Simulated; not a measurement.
Reactions of AlH$_{7}$Si$_{2}$, SMILES `[AlH2][SiH2][SiH3]`.

Computed with an electronic-structure code on PBE0-D4/def2-TZVP structures; ΔE is electronic, products minus reactants. CBS: MP2 limit from def2 TZ/QZ plus the TZ coupled-cluster correction, frozen cores. This one scheme is used for every species. Functionals use def2-TZVPP. For Ga outer-core shells are correlated without core-valence functions, which leaves a few kJ/mol of doubt a bond. Scalar relativity is left out up to krypton. One conformer a species, not always the lowest. Close contacts that the SMILES don't draw, and that count in the energies: Al···F 1.99 Å in `[F][Al]([F])[S][AlH2]`.

```json
{"reaction": "`[AlH2][SiH2][SiH3]` + PH₃ → `[AlH2][SiH2]P` + SiH₄", "ωB97M-V (kJ/mol)": "-12", "CCSD/CBS(def2) (kJ/mol)": "-11", "CCSD(T)/CBS(def2) (kJ/mol)": "-11"}
{"reaction": "`[AlH2][SiH2][SiH3]` + `[BH2][GaH2]` → `[AlH2][SiH2][SiH2][GaH2]` + BH₃", "ωB97M-V (kJ/mol)": "-35", "CCSD/CBS(def2) (kJ/mol)": "-35", "CCSD(T)/CBS(def2) (kJ/mol)": "-37"}
{"reaction": "`[AlH2][SiH2][SiH3]` + `[NH2][GaH][SiH3]` → `[SiH3][NH][GaH][SiH3]` + `[AlH2][SiH3]`", "ωB97M-V (kJ/mol)": "-45", "CCSD/CBS(def2) (kJ/mol)": "-45", "CCSD(T)/CBS(def2) (kJ/mol)": "-42"}
{"reaction": "`[AlH2][SiH2][SiH3]` + `O[SiH2]S` → `[SiH3][SiH2]O[SiH2]S` + `[AlH3]`", "ωB97M-V (kJ/mol)": "-85", "CCSD/CBS(def2) (kJ/mol)": "-83", "CCSD(T)/CBS(def2) (kJ/mol)": "-80"}
{"reaction": "`[AlH2][SiH2][SiH3]` + `NCN` → `NCN[SiH3]` + `[AlH2][SiH3]`", "ωB97M-V (kJ/mol)": "-37", "CCSD/CBS(def2) (kJ/mol)": "-35", "CCSD(T)/CBS(def2) (kJ/mol)": "-33"}
{"reaction": "`[AlH2][SiH2][SiH3]` + `OBO` → `OBO[SiH2][SiH3]` + `[AlH3]`", "ωB97M-V (kJ/mol)": "-69", "CCSD/CBS(def2) (kJ/mol)": "-66", "CCSD(T)/CBS(def2) (kJ/mol)": "-64"}
{"reaction": "`[AlH2][SiH2][SiH3]` + CH₃NH₂ → `CN[SiH2][SiH3]` + `[AlH3]`", "ωB97M-V (kJ/mol)": "-29", "CCSD/CBS(def2) (kJ/mol)": "-23", "CCSD(T)/CBS(def2) (kJ/mol)": "-22"}
{"reaction": "`[AlH2][SiH2][SiH3]` + `CC(C)N` → `CC(C)[NH][AlH2]` + `[SiH3][SiH3]`", "ωB97M-V (kJ/mol)": "-92", "CCSD/CBS(def2) (kJ/mol)": "-87", "CCSD(T)/CBS(def2) (kJ/mol)": "-87"}
{"reaction": "`[AlH2][SiH2][SiH3]` + `[F][Al]([F])[SH]` → `[F][Al]([F])[S][AlH2]` + `[SiH3][SiH3]`", "ωB97M-V (kJ/mol)": "-144", "CCSD/CBS(def2) (kJ/mol)": "-136", "CCSD(T)/CBS(def2) (kJ/mol)": "-137"}
{"reaction": "`[AlH2][SiH2][SiH3]` + `F[SiH2]N[SiH3]` → `F[SiH2][NH][AlH2]` + `[SiH3][SiH2][SiH3]`", "ωB97M-V (kJ/mol)": "-52", "CCSD/CBS(def2) (kJ/mol)": "-49", "CCSD(T)/CBS(def2) (kJ/mol)": "-50"}
```

Largest T1 diagnostic: 0.015, for `[NH2][GaH][SiH3]`.

Wall times of runs on species here (4 to 15 atoms): PBE0-D4/def2-TZVPP single point (27 runs), 0.35 to 6 s each on 2 to 4 threads; wB97M-V/def2-TZVPP single point (27 runs), 1.4 to 21 s each on 2 to 4 threads; PBE0-D4/def2-TZVP relaxation (27 runs), 1.1 s to 3.2 min each on 2 to 4 threads, plus one NVIDIA H100 GPU for one of the runs; PBE0-D4/def2-TZVP vibrational analysis (23 runs), 3.5 s to 4.3 min each on 2 to 4 threads, plus one NVIDIA H100 GPU for one of the runs. They ran on various AMD EPYC, Arm Neoverse and Intel Xeon processors (where recorded). Some hosts and some GPUs were shared with other jobs. The program was a development build.
